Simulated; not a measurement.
The gradient vanishes at this geometry of [H3O2]+.

```xyz
5

O      0.8281    -0.3487     0.1978
O     -0.4312     0.1809    -0.0867
H      1.1972    -0.4647    -0.6795
H     -0.4927     1.0559     0.3143
H     -1.1012    -0.4235     0.2541
```
Charge +1, spin multiplicity 1.

Task: A frequency calculation with Hartree-Fock/def2-TZVP, restricted as run follows. What does it show?

Result: Minimum. Vibrational wavenumbers (cm⁻¹): 462, 994, 1060, 1291, 1618, 1796, 3812, 3885, 3945.
